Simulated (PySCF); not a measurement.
Compound: C₁₀H₂₀CuNOSi (singlet state).
Geometry (PBE0-D3(BJ)/def2-SVP, Å), atoms numbered from 1 in this order:
```
atom  x, y, z in Å
Cu1   -0.2003   -0.0463    1.1046
O2     1.3392    0.6494    2.0546
C3     1.8319    1.7952    1.8233
C4     3.0531    2.1400    2.6378
C5     1.3489    2.7386    0.9058
C6     0.2024    2.6017    0.0887
C7    -0.1718    3.7923   -0.7571
N8    -0.5522    1.5259    0.0490
H9     2.7921    2.1106    3.7071
H10    3.8221    1.3688    2.4776
H11    3.4694    3.1259    2.3945
H12    1.8934    3.6805    0.8293
H13    0.7104    4.2050   -1.2675
H14   -0.5835    4.5919   -0.1210
H15   -0.9252    3.5304   -1.5141
H16   -1.3415    1.6269   -0.5821
C17   -0.5172   -1.9050    1.7844
C18   -1.3830   -1.6279    0.7295
Si19  -1.0488   -2.1456   -1.0517
C20   -1.8594   -3.8181   -1.3593
C21    0.8099   -2.2682   -1.3139
C22   -1.7699   -0.8732   -2.2352
H23    0.4294   -2.4343    1.6245
H24   -0.8445   -1.8468    2.8290
H25   -2.4089   -1.3279    0.9890
H26   -1.6873   -4.1559   -2.3940
H27   -1.4532   -4.5822   -0.6783
H28   -2.9477   -3.7672   -1.1977
H29    1.3000   -1.2984   -1.1298
H30    1.0325   -2.5676   -2.3505
H31    1.2707   -3.0137   -0.6470
H32   -2.8332   -0.6782   -2.0224
H33   -1.2195    0.0763   -2.1575
H34   -1.6961   -1.2244   -3.2767
```

Theory: PySCF, PBE0-D3(BJ)/def2-SVP geometry optimisation, gas phase.

Problem. Which atoms are bound to Cu1, and at what distances?

Solution. 4 atoms: N8 1.926 Å, O2 1.938 Å, C17 2.004 Å, C18 2.010 Å. The nearest atom not counted as bound is H23, at 2.52 Å.

Problem. List the angles at Cu1.

Solution. 
```
      angle  degrees  distance of the outer atoms (Å)
 N8–Cu1–C17    156.1                             3.84
 O2–Cu1–C18    147.3                             3.79
 N8–Cu1–C18    115.6                             3.33
 O2–Cu1–C17    107.0                             3.17
  O2–Cu1–N8     96.9                             2.89
C17–Cu1–C18     40.6                             1.39
```

Problem. Describe the arrangement about Cu1 in numbers.

Solution. Angles from 40.6° to 156.1°; τ4 = (360° − α − β)/141° = 0.40 with α and β the two widest (0 for a square, 1 for a tetrahedron). Some of the bound atoms are bonded to each other.

Problem. What are the other bond lengths?

Solution. O2–C3 1.268 Å; C3–C4 1.508 Å; C3–C5 1.402 Å; C5–C6 1.414 Å; C6–C7 1.508 Å; C6–N8 1.315 Å; C17–C18 1.393 Å; C18–Si19 1.885 Å; Si19–C20, Si19–C21, Si19–C22 1.882 Å. (A selection.)

Problem. Give some angles away from the centre.

Solution. Cu1–O2–C3 122.9°, O2–C3–C4 115.0°, O2–C3–C5 126.4°, C4–C3–C5 118.6°, C3–C5–C6 126.3°, C5–C6–C7 116.7°, C5–C6–N8 124.2°, C7–C6–N8 119.1°, Cu1–N8–C6 123.1°, Cu1–C17–C18 69.9°.

Problem. What are the rotational constants (commonest isotopes, rigid rotor)?

Solution. A = 858.9, B = 318.5, C = 267.6 MHz: an asymmetric top.

Point group: C1 (no symmetry element, even within 0.4 Å). Charge 0, singlet. Whether it is a minimum is left open (no frequencies).

The PBE0-D3(BJ)/def2-SVP geometry optimisation behind this (34 atoms in its input) needed 14 min of wall time on 2 threads of Intel Xeon 6975P-C, with a peak memory of 3.1 GiB. The host was shared, so the time is rough.
